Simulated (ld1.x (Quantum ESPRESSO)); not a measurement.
## Pseudopotential generation for lutetium: ultrasoft, PBE, scalar-relativistic.

The input file (ld1.x (Quantum ESPRESSO) 7.5):

```
&input
   title='Lu', zed=71., rel=1, dft='PBE', iswitch=3,
   config='[Xe] 4f13.5 5d1.5 6s2 6p0',
   nld=4, rlderiv=2.55, eminld=-16.0, emaxld=5.0, deld=0.04
 /
 &inputp
   pseudotype=3, tm=.true., lloc=-2, rcloc=1.60,
   nlcc=.true., new_core_ps=.true., rcore=0.25,
   which_augfun='PSQ', rmatch_augfun=0.30,
   file_pseudopw='Lu.UPF', file_wfcaegen='ae.wfc', file_wfcncgen='nc.wfc', file_beta='beta', file_chi='chi', file_wfcusgen='us.wfc'
 /
8
5S  1  0   2.00   0.00  1.95  2.35  0.0
6S  2  0   2.00   0.00  1.95  2.35  0.0
5P  2  1   6.00   0.00  0.40  0.55  0.0
6P  3  1   0.00   0.00  0.40  0.55  0.0
4D  3  2  10.00   0.00  0.75  0.85  0.0
5D  4  2   1.50   0.00  0.75  0.85  0.0
4F  4  3  13.50   0.00  0.70  0.75  0.0
4F  4  3   0.00  -0.15  0.70  0.75  0.0
 &test
   configts(1)='4d10 4f13.5 5s2 5p6 5d1.5 6s2 6p0'
 /
```

Command:

```bash
ld1.x < Lu.in > Lu.out
```

The program printed (shortened: banner, matrices, multipoles, cross overlaps and the repeated all-electron block are left out):

```
[... start of the log left out ...]
     s(4D/4D) =  1.000000  <r> =   0.5466  <r2> =    0.3468  r(max) =   0.4782
     s(4F/4F) =  1.000000  <r> =   0.7068  <r2> =    0.6556  r(max) =   0.4664
     s(5D/5D) =  1.000000  <r> =   2.6860  <r2> =    9.1496  r(max) =   1.7547
     s(6S/6S) =  1.000000  <r> =   3.5631  <r2> =   14.4900  r(max) =   3.0036
     s(6P/6P) =  1.000000  <r> =   5.2624  <r2> =   32.2872  r(max) =   4.1571

     ------------------------ End of All-electron run ------------------------

     --------------------- Generating US pseudopotential ---------------------

      Generating local potential from pseudized AE potential:
      Matching radius rcloc =   1.6000
      Enforcing V''(0)=0 (lloc=-2)

      Local pseudo, rcloc= 1.588 Estimated cut-off energy=    12.61 Ry

      Computing core charge for nlcc:

       r > 0.25 : true rho core
      Core charge pseudized with two Bessel functions
      Integrated core pseudo-charge :  31.95
      Wfc-us  5S rcutus= 2.369  Estimated cut-off energy=    10.40 Ry
      Wfc-us  6S rcutus= 2.369  Estimated cut-off energy=    21.19 Ry
      Wfc-us  5P rcutus= 0.556  Estimated cut-off energy=   327.71 Ry
      Wfc-us  6P rcutus= 0.556  Estimated cut-off energy=   337.07 Ry
      Wfc-us  4D rcutus= 0.850  Estimated cut-off energy=   167.99 Ry
      Wfc-us  5D rcutus= 0.850  Estimated cut-off energy=   292.07 Ry
      Wfc-us  4F rcutus= 0.750  Estimated cut-off energy=   277.93 Ry
      Wfc-us  4F rcutus= 0.750  Estimated cut-off energy=   281.66 Ry

 %%%%%%%%%%%%%%%%%%%%%%%%%%%%%%%%%%%%%%%%%%%%%%%%%%%%%%%%%%%%%%%%%%%%%%%%%%%%%%
     Error in routine find_q (1):
     too many iterations
 %%%%%%%%%%%%%%%%%%%%%%%%%%%%%%%%%%%%%%%%%%%%%%%%%%%%%%%%%%%%%%%%%%%%%%%%%%%%%%

     stopping ...
```

The run stopped because no Bessel wave vectors were found that match the logarithmic derivative at the chosen radius.

The run took about 0.17 s on one core of a shared server CPU.
